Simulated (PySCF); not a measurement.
## A survey of 31P NMR shifts

[PySCF 2.14: shielding tensors at PBE0/pcSseg-1 (GIAO); coordinates at the GFN2-xTB level; gas phase; no relativistic terms; a single conformation; rapidly exchanging positions averaged]

Shieldings were converted by a linear fit to measured shifts: 31P: δ = 270.09 − 0.828σ (rms 18.1 ppm, 64 shifts vs H3PO4, solution or neat liquid). A few per cent of atoms miss by over 2 rms, more outside the fitted compound classes.

**Question.** Give the 31P shifts of `CC(=O)c1nccpc1C`, `Cc1pcpcp1`, `C=Cc1pccnc1OC`.

**Answer.** 
| compound | environment | δ (ppm) |
| --- | --- | --- |
| CC(=O)c1nccpc1C | phosphorus bonded to 2 C, in a 6-membered ring | 240.1 |
| [CH3:1][c:2]1[p:3][cH:4][p:5][cH:6][p:7]1 | P3/7: phosphorus bonded to 2 C, in a 6-membered ring (×2) | 229.1 |
| [CH3:1][c:2]1[p:3][cH:4][p:5][cH:6][p:7]1 | P5: phosphorus bonded to 2 C, in a 6-membered ring | 212.6 |
| C=Cc1pccnc1OC | phosphorus bonded to 2 C, in a 6-membered ring | 223.5 |

**Question.** Match the shifts 235.0, 201.0, 118.8 ppm to `CC(=O)c1cpcc(C)n1`, `CC(C)c1occ(C#N)p1`, `CC(=O)c1nc(C)ccp1`.

**Answer.** 235.0: CC(=O)c1cpcc(C)n1 (phosphorus bonded to 2 C, in a 6-membered ring); 201.0: CC(=O)c1nc(C)ccp1 (phosphorus bonded to 2 C, in a 6-membered ring); 118.8: CC(C)c1occ(C#N)p1 (phosphorus bonded to 2 C, in a 5-membered ring).

Run times: 6 timed runs behind this (PBE0/pcSseg-1 NMR shielding; inputs of 12 to 18 atoms) took 19 s to 2.2 min of wall time each (median 81 s), on one thread of Arm Neoverse V1 (where recorded). Some hosts were shared, so the times are rough.
